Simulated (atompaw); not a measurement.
## Zn (Z = 30): PAW (atompaw) pseudisation with PBE, scalar-relativistic reference atom.

* Element: Zn
* Generator: atompaw 4.2.0.5
* Type: PAW
* Functional: PBE
* Relativity: scalar-relativistic
* Frozen core: [Ar] 3d10
* Valence charge: 2
* Reference configuration: 4s2 4p0
* Partial waves: 4s (bound): rc 1.75 bohr; 4s channel at 3.55 Ry: rc 3.00 bohr; 4p (bound, empty): rc 3.00 bohr; 4p channel at 2.05 Ry: rc 3.00 bohr; 4d channel at 0.3 Ry: rc 3.00 bohr
* Local potential: troulliermartins scheme with l = 3 at 0 Ry, radius 2.00 bohr
* Core correction: smooth core density matched at 2.55 bohr
* Augmentation charge: sinc compensation charge, radius 2.25 bohr; PAW radius 3.00 bohr; waves and projectors: custom rrkj gramschmidtortho

All-electron outer shells of the reference configuration (PBE, scalar-relativistic, ld1.x):

| shell | level (eV) | outermost node (bohr) | outermost maximum (bohr) |
| --- | --- | --- | --- |
| 3p | -83.40 | 0.25 | 0.59 |
| 3d | -10.14 | – | 0.57 |
| 4s | -5.98 | 0.85 | 2.09 |
| 4p | -1.12 | 0.92 | 3.08 |

Task: Estimate the cutoffs (Ry, on a coarse ladder) from which the occupation-weighted sum of valence levels, in a spherical-Bessel basis at the reference potential, stays within 10 and 1 mRy of its value at 400 Ry.

Result: 10 Ry and 15 Ry.

Task: What does a ghost test show?

Result: No extra level below or beside the all-electron valence levels (s, p, d, f tested).

Task: Is the overlap operator S = 1 + Σ q|β⟩⟨β| positive definite (Bessel basis up to 400 Ry)?

Result: Yes: its lowest eigenvalue is 0.07 (s channel).

The atompaw run behind this took 5.2 s of wall time on one thread (processor not recorded).
